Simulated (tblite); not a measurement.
A geometry optimisation, step by step.

C5H14BN2P.
Atom-mapped SMILES: `[CH2:1]=[C:2]([CH2:3]/[CH:4]=[N:5]\[CH3:6])[B@@H-:7]([NH3+:8])[PH2:9]` (hydrogens: H10, H11 on C1; H12, H13 on C3; H14 on C4; H15, H16, H17 on C6; H18 on B7; H19, H20, H21 on N8; H22, H23 on P9)
Bond orders are those of one Lewis drawing.

Computed with GFN2-xTB (tblite), gas phase: L-BFGS steps from a force-field or distance-geometry start until the largest atomic force falls under 0.01 eV/Å. 6 of its 204 geometries are shown.

Step 0: E = -744.3003 eV, largest atomic force 2.764 eV/Å
```
atom  x, y, z in Å  |  force x, y, z in eV/Å
C1     -0.897   -1.670    0.722    0.005   0.911  -0.340
C2     -0.505   -0.406    0.468    0.059  -1.273   0.381
C3      0.967   -0.053    0.645   -0.862  -0.043  -0.075
C4      1.765   -0.516   -0.552    2.324   0.788   1.272
N5      3.042   -0.356   -0.626   -1.369  -0.442  -0.745
C6      3.847    0.297    0.370   -0.165   0.096   0.215
B7     -1.541    0.702   -0.020    1.102   0.689   1.190
N8     -2.176    0.292   -1.351   -1.124  -0.629  -1.831
P9     -2.905    0.991    1.345   -1.065   0.192  -0.431
H10    -0.202   -2.426    1.049   -0.116  -0.111   0.045
H11    -1.948   -1.962    0.608    0.568   0.017   0.083
H12     1.071    1.048    0.742    0.052  -0.519  -0.022
H13     1.344   -0.508    1.585    0.057   0.167  -0.569
H14     1.263   -1.027   -1.364    0.175   0.065   0.084
H15     3.788   -0.247    1.335    0.005   0.356  -0.334
H16     3.516    1.348    0.527    0.151  -0.568   0.037
H17     4.911    0.309    0.040   -0.767  -0.104   0.040
H18    -0.975    1.730   -0.177    0.057   0.381  -0.192
H19    -1.433    0.116   -2.057   -0.623   0.070   0.463
H20    -2.789    1.062   -1.695    0.431  -0.692   0.247
H21    -2.760   -0.572   -1.239    0.588   0.802  -0.117
H22    -3.636    1.977    0.555    0.260  -0.746   0.466
H23    -3.751   -0.102    0.941    0.259   0.594   0.133
```

Step 41: E = -744.7040 eV, largest atomic force 0.037 eV/Å
```
atom  x, y, z in Å  |  force x, y, z in eV/Å
C1     -0.918   -1.642    0.650   -0.001  -0.013  -0.031
C2     -0.498   -0.389    0.503   -0.003  -0.001   0.001
C3      0.963   -0.092    0.719    0.011  -0.013   0.005
C4      1.783   -0.485   -0.478    0.021  -0.002  -0.017
N5      3.017   -0.327   -0.657    0.013   0.004  -0.010
C6      3.829    0.304    0.346   -0.012   0.005   0.009
B7     -1.456    0.802    0.016   -0.009  -0.008  -0.009
N8     -2.185    0.269   -1.354    0.014   0.012   0.011
P9     -2.926    1.154    1.296   -0.011   0.004  -0.023
H10    -0.271   -2.452    0.952    0.014   0.028   0.019
H11    -1.950   -1.924    0.493   -0.009  -0.013   0.022
H12     1.117    0.972    0.913   -0.009  -0.003   0.016
H13     1.360   -0.640    1.580   -0.011  -0.020   0.023
H14     1.252   -0.984   -1.284    0.008   0.001  -0.013
H15     3.774   -0.227    1.301    0.000  -0.001   0.007
H16     3.510    1.336    0.523    0.000   0.011   0.006
H17     4.861    0.305   -0.004   -0.029  -0.007  -0.012
H18    -0.891    1.812   -0.258   -0.014  -0.004  -0.023
H19    -1.497    0.147   -2.092   -0.003   0.001  -0.012
H20    -2.900    0.932   -1.643   -0.004   0.001  -0.003
H21    -2.615   -0.627   -1.134    0.006   0.002  -0.011
H22    -3.749    1.821    0.383    0.012   0.007   0.026
H23    -3.613   -0.040    1.080    0.016   0.010   0.018
```

Step 81: E = -744.7204 eV, largest atomic force 0.080 eV/Å
```
atom  x, y, z in Å  |  force x, y, z in eV/Å
C1     -1.012   -1.703    0.673    0.010   0.011  -0.030
C2     -0.499   -0.500    0.434    0.009   0.039   0.053
C3      0.957   -0.257    0.719    0.002   0.013   0.015
C4      1.784   -0.385   -0.530   -0.021  -0.004   0.013
N5      2.999   -0.099   -0.682   -0.012  -0.003  -0.003
C6      3.761    0.432    0.414   -0.006  -0.001   0.006
B7     -1.345    0.740   -0.132    0.018  -0.012  -0.033
N8     -2.249    0.193   -1.382   -0.024  -0.019  -0.026
P9     -2.620    1.350    1.248   -0.035  -0.008   0.071
H10    -0.431   -2.514    1.085    0.006  -0.017  -0.010
H11    -2.054   -1.937    0.498    0.002  -0.018  -0.005
H12     1.093    0.751    1.123    0.004  -0.018   0.010
H13     1.347   -0.966    1.460   -0.002   0.001  -0.032
H14     1.277   -0.786   -1.402    0.029   0.004  -0.020
H15     3.672   -0.185    1.313    0.025  -0.015   0.015
H16     3.421    1.439    0.670    0.004   0.012  -0.009
H17     4.805    0.477    0.106    0.003   0.004  -0.002
H18    -0.695    1.649   -0.538    0.006  -0.017  -0.028
H19    -1.700    0.145   -2.236    0.033  -0.015   0.004
H20    -3.043    0.815   -1.517   -0.003  -0.017   0.012
H21    -2.574   -0.740   -1.133   -0.019   0.026   0.004
H22    -3.540    1.936    0.374   -0.001   0.027  -0.024
H23    -3.357    0.171    1.286   -0.029   0.024   0.017
```

Step 122: E = -744.7396 eV, largest atomic force 0.025 eV/Å
```
atom  x, y, z in Å  |  force x, y, z in eV/Å
C1     -1.004   -1.823    0.604    0.001   0.002  -0.004
C2     -0.498   -0.613    0.390    0.021   0.010  -0.010
C3      0.948   -0.358    0.713    0.010   0.006   0.003
C4      1.773   -0.255   -0.541   -0.005  -0.015  -0.004
N5      2.967    0.116   -0.662   -0.011  -0.006   0.001
C6      3.727    0.534    0.484    0.000  -0.001   0.002
B7     -1.303    0.638   -0.204   -0.004  -0.004  -0.006
N8     -2.362    0.078   -1.316   -0.005   0.005   0.000
P9     -2.388    1.502    1.212    0.010   0.013  -0.015
H10    -0.423   -2.630    1.026    0.016  -0.014   0.000
H11    -2.034   -2.080    0.396   -0.020   0.001   0.002
H12     1.041    0.579    1.271    0.002   0.009  -0.008
H13     1.370   -1.156    1.336    0.002   0.002  -0.012
H14     1.282   -0.554   -1.462   -0.003  -0.006  -0.006
H15     3.694   -0.200    1.294   -0.001  -0.005   0.023
H16     3.346    1.482    0.873   -0.005   0.002   0.015
H17     4.759    0.673    0.166    0.012   0.008  -0.002
H18    -0.617    1.442   -0.748   -0.006   0.010  -0.004
H19    -1.872   -0.188   -2.165    0.001  -0.008  -0.007
H20    -3.055    0.795   -1.518    0.003   0.003   0.003
H21    -2.817   -0.741   -0.916   -0.012   0.006   0.007
H22    -3.168    2.271    0.345   -0.006  -0.006   0.002
H23    -3.370    0.515    1.274    0.002  -0.011   0.019
```

Step 162: E = -744.7699 eV, largest atomic force 0.034 eV/Å
```
atom  x, y, z in Å  |  force x, y, z in eV/Å
C1     -0.944   -1.922    0.352    0.003  -0.003  -0.002
C2     -0.486   -0.685    0.192    0.004   0.005   0.000
C3      0.919   -0.366    0.622    0.016   0.002   0.000
C4      1.844   -0.198   -0.551    0.005   0.011  -0.004
N5      3.034    0.205   -0.542   -0.019   0.013  -0.003
C6      3.670    0.596    0.686   -0.003   0.002  -0.014
B7     -1.290    0.554   -0.416    0.006   0.002  -0.002
N8     -2.634   -0.004   -1.157    0.004   0.010   0.023
P9     -1.915    1.731    1.054   -0.004  -0.009  -0.005
H10    -0.346   -2.704    0.799    0.003   0.000  -0.014
H11    -1.938   -2.233    0.064   -0.009   0.000   0.000
H12     0.918    0.567    1.198    0.002   0.003   0.000
H13     1.332   -1.152    1.264    0.002   0.004   0.018
H14     1.446   -0.469   -1.524    0.005  -0.017   0.009
H15     3.830   -0.270    1.334    0.009  -0.003   0.007
H16     3.077    1.326    1.246   -0.004  -0.001  -0.005
H17     4.635    1.034    0.434    0.002  -0.012   0.017
H18    -0.675    1.186   -1.215   -0.018  -0.020  -0.002
H19    -2.388   -0.793   -1.748    0.011  -0.015  -0.025
H20    -3.055    0.736   -1.711   -0.026   0.021  -0.007
H21    -3.284   -0.304   -0.434   -0.001  -0.014   0.004
H22    -2.916    2.364    0.317    0.001   0.023  -0.003
H23    -2.839    0.830    1.588    0.011  -0.002   0.006
```

Step 203: E = -744.7787 eV, largest atomic force 0.009 eV/Å
```
atom  x, y, z in Å  |  force x, y, z in eV/Å
C1     -0.907   -1.962    0.258    0.001  -0.003  -0.003
C2     -0.481   -0.709    0.132    0.004  -0.001  -0.002
C3      0.904   -0.360    0.601    0.002   0.000  -0.001
C4      1.871   -0.223   -0.542    0.000   0.004  -0.002
N5      3.058    0.188   -0.497   -0.005   0.001   0.004
C6      3.640    0.613    0.747    0.001  -0.002   0.000
B7     -1.301    0.518   -0.476    0.005   0.002   0.004
N8     -2.719   -0.030   -1.067    0.004   0.001  -0.001
P9     -1.760    1.800    0.967   -0.008  -0.004  -0.003
H10    -0.296   -2.736    0.701    0.002   0.003  -0.002
H11    -1.880   -2.299   -0.069    0.001  -0.002   0.002
H12     0.876    0.593    1.143   -0.001  -0.003   0.003
H13     1.300   -1.118    1.287    0.000   0.002   0.002
H14     1.511   -0.524   -1.520    0.003  -0.006   0.001
H15     3.773   -0.234    1.426   -0.006  -0.005   0.000
H16     3.021    1.356    1.260    0.003   0.005  -0.001
H17     4.616    1.045    0.529    0.001   0.000  -0.003
H18    -0.743    1.083   -1.361    0.003   0.004  -0.004
H19    -2.542   -0.713   -1.799   -0.004  -0.001   0.004
H20    -3.260    0.750   -1.433   -0.001   0.000   0.000
H21    -3.222   -0.468   -0.299   -0.007  -0.003  -0.004
H22    -2.762    2.467    0.261   -0.003   0.005   0.004
H23    -2.702    0.991    1.605    0.005   0.003   0.002
```

**Question.** Summarise the path.

**Answer.** The energy falls by 0.4784 eV from step 0 to step 203; nine tenths of that is first reached at step 97. It rises by more than 0.2 meV at steps 137, 147 and 154. The largest force goes from 2.764 to 0.009 eV/Å. Among the bonds B7–N8 changes most, from 1.531 to 1.631 Å; the atoms move by 0.861 Å rms after alignment.

The cost below is that of the whole relaxation. On one thread, Arm Neoverse N1 (aarch64), on a shared host, this took 3.3 s.
